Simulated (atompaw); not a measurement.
**As (Z = 33): variants of one PAW (atompaw) potential**

Base potential:

* Element: As (Z = 33)
* Generator: atompaw 4.2.0.5
* Type: PAW
* Functional: PBEsol
* Relativity: scalar-relativistic
* Frozen core: [Ne]
* Valence charge: 23
* Reference configuration: 3s2 3p6 3d10 4s2 4p1 (charge +2)
* Partial waves: 3s (bound): rc 0.75 bohr; 4s (bound): rc 1.15 bohr; 3p (bound): rc 0.65 bohr; 4p (bound): rc 1.15 bohr; 3d (bound): rc 1.15 bohr; 3d channel at -4.2 Ry: rc 1.15 bohr
* Local potential: ultrasoft scheme with l = 3 at -0.5 Ry, radius 0.80 bohr
* Core correction: smooth core density matched at 0.70 bohr
* Augmentation charge: besselshape compensation charge, radius 1.00 bohr; PAW radius 1.15 bohr; waves and projectors: custom rrkj gramschmidtortho

All-electron outer shells of the reference configuration (PBEsol, scalar-relativistic, ld1.x):

```tsv
shell	level (eV)	outermost node (bohr)	outermost maximum (bohr)
2p	-1324.51	–	0.14
3s	-211.29	0.25	0.52
3p	-154.85	0.22	0.52
3d	-61.96	–	0.47
4s	-33.49	0.73	1.57
4p	-22.70	0.77	1.83
```

Cutoffs, loose and tight: the cutoffs (Ry, on a coarse ladder) from which the occupation-weighted sum of valence levels, in a spherical-Bessel basis at the reference potential, stays within 10 and 1 mRy of its value at 400 Ry. They see the waves, projectors and local potential, not the compensation charge or the core. A dash means not determined.

A true bound ghost makes a file unfit for plane-wave use even where its test errors are small: the radial tests pick states by their node count and pass the ghost by.

```csv
change,outcome,"cutoff, loose","cutoff, tight",bound ghosts
base,generated,200 Ry,over 300 Ry,none
"local potential bessel scheme, radius 0.80 bohr",failed: atompaw: The overlap operator has at least one negative eigenvalue!,–,–,–
"all radii scaled by about 1.09 (s 0.82, p 0.70, d 1.26 bohr); local potential ultrasoft scheme with l = 3 at -0.5 Ry, radius 0.88 bohr; augmentation besselshape compensation charge, radius 1.10 bohr; PAW radius 1.26 bohr; waves and projectors: custom rrkj gramschmidtortho; core correction smooth core density matched at 0.76 bohr",generated,180 Ry,300 Ry,p
wave 3d channel at -4.2 Ry: rc 1.15 bohr becomes 3d channel at -4.07 Ry: rc 1.15 bohr,generated,200 Ry,over 300 Ry,none
"augmentation besselshape compensation charge, radius 1.00 bohr; PAW radius 1.15 bohr; waves and projectors: custom polynom2 7 10 vanderbiltortho",failed: atompaw: The overlap operator has at least one negative eigenvalue!,–,–,–
wave 3s (bound): rc 0.75 bohr becomes 3s (bound): rc 0.94 bohr,generated,200 Ry,over 300 Ry,none
reference 3s2 3p6 3d10 4s2 4p3,failed: atompaw: The overlap operator has at least one negative eigenvalue!,–,–,–
functional LDA (PW92),generated,200 Ry,over 300 Ry,none
"augmentation besselshape compensation charge, radius 0.96 bohr; PAW radius 1.15 bohr; waves and projectors: custom rrkj gramschmidtortho",generated,200 Ry,over 300 Ry,none
wave 3d channel at -4.2 Ry: rc 1.15 bohr becomes 3d channel at -4.2 Ry: rc 1.12 bohr,generated,200 Ry,over 300 Ry,none
core correction smooth core density matched at 0.86 bohr,generated,200 Ry,over 300 Ry,none
"local potential ultrasoft scheme with l = 3 at -0.5 Ry, radius 0.50 bohr",failed: atompaw: The overlap operator has at least one negative eigenvalue!,–,–,–
"augmentation sinc compensation charge, radius 1.00 bohr; PAW radius 1.15 bohr; waves and projectors: custom rrkj gramschmidtortho",generated,200 Ry,over 300 Ry,none
```

Cost: 13 timed runs behind this (4 unconverged or failed) lasted 3.6 to 11 s of wall time each (median 4.3 s), on one thread (processor not recorded).
